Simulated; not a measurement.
Two isomers of C2H7FSi2: A = `F[SiH]1CC[SiH2]1`, B = `F[Si]1([SiH3])CC1`.

Computed with an electronic-structure code on PBE0-D4/def2-TZVP structures; ΔE is electronic, products minus reactants. CCSD(T)/CBS is the MP2 limit (def2-TZVPP, def2-QZVPP) plus CCSD(T) − MP2 in def2-TZVPP, frozen cores. DFT in def2-TZVPP. B3LYP here is the variant with VWN-RPA as its local correlation; programs differ in this.

A:

Z-matrix (Å, degrees):
```
Si
C 1 1.889
F 1 1.609 2 111.6
Si 1 2.332 2 77.1 3 110.8
H 1 1.488 2 118.2 3 -123.2
C 2 1.555 1 98.9 3 -88.6
H 2 1.093 1 118.4 3 35.6
H 2 1.097 1 107.3 3 156.9
H 4 1.491 1 113.0 2 89.7
H 4 1.488 1 125.8 2 -132.6
H 6 1.092 2 114.2 1 -152.7
H 6 1.094 2 110.0 1 86.4
```

B:

Z-matrix (Å, degrees):
```
Si
Si 1 2.319
C 1 1.835 2 123.1
F 1 1.604 2 112.7 3 -149.5
C 1 1.835 2 123.1 3 61.0
H 2 1.487 1 106.5 3 -30.5
H 2 1.486 1 111.1 3 -149.6
H 2 1.486 1 111.1 3 88.7
H 3 1.085 1 120.8 2 0.6
H 3 1.086 1 118.6 2 -145.8
H 5 1.085 1 120.8 2 -0.6
H 5 1.086 1 118.6 2 145.8
```

Q: Which is lower in electronic energy at CCSD(T)/CBS, and by how much? (An estimate is asked.)

A: Computed: A, by 63.8 kJ/mol.

Q: Give E(B) − E(A) in kJ/mol with CCSD(T)/def2-SVP, PBE-D4, B3LYP, MP2/def2-TZVPP, HF/def2-TZVPP, BLYP-D4, CCSD(T)/def2-TZVPP. (Best estimate.)

A: The calculation gave: CCSD(T)/def2-SVP 66.6, PBE-D4 56.4, B3LYP 53.6, MP2/def2-TZVPP 63.8, HF/def2-TZVPP 61.7, BLYP-D4 54.1, CCSD(T)/def2-TZVPP 62.0. None reverses the order clearly.

Q: Does the order hold for the free energy at 298.15 K (harmonic terms from PBE0-D4)? (An estimate is asked.)

A: Computed: Yes: G(B) − G(A) = +55.8 kJ/mol.

Largest T1 diagnostic: 0.012.

Leaving LDA and LC-ωPBE aside and taking each functional with its dispersion term where it has one, the values, not all of them listed here, spread over 12.3 kJ/mol, from B97M-V to PBE-QIDH. LDA lies +8.0 kJ/mol from PBE without D4. From BLYP to BHLYP (50 % exact exchange), in def2-TZVPP and without D4, E(B) − E(A) moves by +12.1 kJ/mol.

Wall times of runs on species here (12 atoms): BLYP-D4/def2-TZVPP single point (2 runs), 1.8 to 3.1 s each; LC-wPBE/def2-TZVPP single point (2 runs), 2.5 to 3.4 s each; CCSD(T)/def2-SVP single point (2 runs), 4.4 to 7 s each; B97M-V/def2-TZVPP single point (2 runs), 7 to 13 s each; PBE0-D4/def2-TZVP relaxation (2 runs), 23 to 42 s each; PBE0-D4/def2-TZVP vibrational analysis (2 runs), 3.3 to 3.7 min each. They ran on 4 threads of AMD EPYC 7R13 or Arm Neoverse V1. The hosts were shared with other jobs. The program was a development build.
